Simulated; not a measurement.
All-electron atom: a nucleus of charge 96.7 with 96 electrons in [Rn] 5f9 7s1.

Calculated with a radial shooting solver on a logarithmic mesh with Libxc functionals: scalar-relativistic Kohn-Sham, r2SCAN, spin-polarised, spherical densities, finite nucleus; open shells are filled with parallel spins first (spin-orbit coupling, left out, can overturn this in heavy ions); meta-GGA in the generalised Kohn-Sham scheme; Fermi nuclear charge, rms radius 5.82 fm (estimated from 0.836 A^(1/3) + 0.57 fm).

Energy parts (eV):
| part | energy |
|---|---|
| total | -865201.48 |
| kinetic | 1039009.81 |
| electron-nucleus | -2209753.23 |
| Hartree | 319618.19 |
| exchange-correlation | -14076.25 |

Orbitals (lengths in bohr, moments of r in powers of bohr):
| orbital | occ. | eigenvalue (eV) | <1/r> | <r^4> | <r^2> |
|---|---|---|---|---|---|
| 1s up | 1 | -131188.0 | 134.5 | 1.497e-07 | 0.0002268 |
| 1s down | 1 | -131188.0 | 134.5 | 1.497e-07 | 0.0002268 |
| 2s down | 1 | -25048.86 | 31.76 | 0.00001997 | 0.003364 |
| 2s up | 1 | -25048.86 | 31.76 | 0.00001997 | 0.003364 |
| 2p up | 3 | -20433.46 | 25.76 | 0.00001918 | 0.003093 |
| 2p down | 3 | -20433.46 | 25.76 | 0.00001918 | 0.003093 |
| 3s up | 1 | -6442.482 | 11.66 | 0.0007013 | 0.02154 |
| 3s down | 1 | -6441.643 | 11.66 | 0.0007011 | 0.02154 |
| 3p up | 3 | -5172.243 | 9.988 | 0.0008710 | 0.02358 |
| 3p down | 3 | -5171.357 | 9.989 | 0.0008708 | 0.02358 |
| 3d up | 5 | -4149.009 | 9.198 | 0.0006788 | 0.01975 |
| 3d down | 5 | -4148.334 | 9.199 | 0.0006786 | 0.01975 |
| 4s up | 1 | -1698.627 | 5.099 | 0.01378 | 0.09828 |
| 4s down | 1 | -1698.235 | 5.097 | 0.01379 | 0.09832 |
| 4p up | 3 | -1283.170 | 4.433 | 0.01960 | 0.1161 |
| 4p down | 3 | -1282.925 | 4.432 | 0.01960 | 0.1161 |
| 4d up | 5 | -891.7534 | 4.000 | 0.02433 | 0.1261 |
| 4d down | 5 | -891.4429 | 3.999 | 0.02431 | 0.1261 |
| 4f up | 7 | -488.4916 | 3.657 | 0.02599 | 0.1218 |
| 4f down | 7 | -487.8050 | 3.656 | 0.02591 | 0.1217 |
| 5s up | 1 | -388.1013 | 2.320 | 0.2379 | 0.4127 |
| 5s down | 1 | -385.7746 | 2.330 | 0.2351 | 0.4103 |
| 5p up | 3 | -257.7009 | 1.989 | 0.3964 | 0.5277 |
| 5p down | 3 | -254.4408 | 1.999 | 0.3916 | 0.5243 |
| 5d up | 5 | -126.3959 | 1.667 | 0.7833 | 0.7204 |
| 5d down | 5 | -122.4177 | 1.674 | 0.7805 | 0.7173 |
| 6s up | 1 | -59.2892 | 0.9883 | 5.872 | 2.013 |
| 6s down | 1 | -56.0700 | 0.9719 | 6.238 | 2.070 |
| 6p up | 3 | -28.5492 | 0.7651 | 16.10 | 3.232 |
| 6p down | 3 | -26.3971 | 0.7497 | 16.90 | 3.324 |
| 5f up | 7 | -7.7086 | 1.086 | 9.934 | 1.973 |
| 7s up | 1 | -7.6686 | 0.3260 | 393.8 | 16.21 |
| 7s down | 0 | -5.7719 | 0.3137 | 513.7 | 18.09 |
| 5f down | 2 | -4.0103 | 1.050 | 17.96 | 2.346 |

The highest occupied level is 5f down at -4.010 eV. The configuration is held as typed, so some empty levels lie below it. Summed over all electrons, <r^2> = 73.90 bohr^2, which gives a Langevin (diamagnetic) susceptibility term of -58.5 x 10^-6 cm^3/mol. Spin moment in Bohr magnetons: 6.

Timing: the calculation behind this took 0.29 s (wall time) on one thread (processor not recorded).
